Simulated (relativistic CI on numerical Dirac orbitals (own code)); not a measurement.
Method of calculation: Dirac-Coulomb-Breit CI, KLI orbitals optimised for each configuration, model QED, unscaled Slater integrals (own radial code, finite nucleus).

The strongest absorption lines from the ground level of an ion, among the configurations computed and to levels below about 358 eV (vacuum wavelength in Å, gf): 54.877 (2), 76.613 (2.7), 76.967 (4.9), 77.234 (5.6), 77.285 (3.2), 101.37 (1.2), 107.35 (5), 109.15 (2.5).

Task: Which ion is it?
A. Ra XXII
B. Th XXVI
C. Th XXII
D. Th XXIV

Result: D. Th XXIV has 67 electrons and the ground level 4f14 5s2 5p5 2P°_3/2; the strongest line goes to 4f14 5s2 5p4 5d 2D_5/2. The pattern of lines fixes the number of electrons, and along that sequence the line energies rise steadily with the charge (about as its square where n changes within one kind of shell, about linearly where n is kept but much faster in heavy ions where fine structure, which grows about as Z⁴, sets the gap, and irregularly where shells cross), which fixes Z. Configurations outside the model, such as inner-shell arrays, can give stronger lines. At this charge energies of transitions that change n are usually good to better than 1 %, and those within a shell (Δn = 0) to a few per cent.

LS names give the leading component of a level, which can be under half, so a name can repeat, a term be missing and a line seem to break the LS rules.

Cost: the run behind this took 2.1 s on one thread of Arm Neoverse V2. The host was shared with other jobs, which can slow a run.
